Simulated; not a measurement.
Species: Th I. Configuration: [Rn] 6d2 7p2 (not the ground configuration).

Calculated with a radial shooting solver on a logarithmic mesh with Libxc functionals: Dirac Kohn-Sham, PBE, spin-unpolarised, spherical densities, point nucleus; open shells are shared between the two j in proportion to 2j + 1.

Energy parts (hartree):
total: -26536.2821
kinetic: 32189.0172
electron-nucleus: -68187.1365
Hartree: 9921.2834
exchange-correlation: -459.4461

Orbitals (lengths in bohr, moments of r in powers of bohr; r(90%) holds 90 % of the orbital's charge):
orbital      occ.  eigenvalue (hartree)  r(90%)
1s1/2           2             -4035.789  0.0260
2s1/2           2             -747.5864  0.0923
2p1/2           2             -720.1791  0.0801
2p3/2           4             -593.9492  0.0933
3s1/2           2             -187.3857   0.224
3p1/2           2             -174.9787   0.216
3p3/2           4             -146.0655   0.241
3d3/2           4             -126.3361   0.216
3d5/2           6             -120.4070   0.223
4s1/2           2             -47.17077   0.475
4p1/2           2             -41.62747   0.479
4p3/2           4             -34.17608   0.529
4d3/2           4             -25.32270   0.540
4d5/2           6             -23.94540   0.556
4f5/2           6             -12.33440   0.572
4f7/2           8             -11.98330   0.580
5s1/2           2             -10.45207   0.986
5p1/2           2              -8.34509    1.04
5p3/2           4              -6.63854    1.15
5d3/2           4              -3.56299    1.33
5d5/2           6              -3.31187    1.37
6s1/2           2              -1.76774    2.18
6p1/2           2              -1.16088    2.46
6p3/2           4              -0.87134    2.78
7s1/2           0              -0.21458    5.71
6d3/2         0.8              -0.19501    4.44
6d5/2         1.2              -0.17335    4.68
7p1/2    0.666667              -0.10630    7.30
7p3/2     1.33333              -0.08010    8.28

The highest occupied level is 7p3/2 at -2.180 eV. The configuration is held as typed, so some empty levels lie below it. Summed over all electrons, <r^2> = 137.0 bohr^2, which gives a Langevin (diamagnetic) susceptibility term of -109 x 10^-6 cm^3/mol. The density falls to 0.001 e/bohr^3 at r = 5.89 bohr.

The calculation behind this took 0.3 s of wall time on one thread of Arm Neoverse N1. The host was shared with other jobs, which can slow a run.
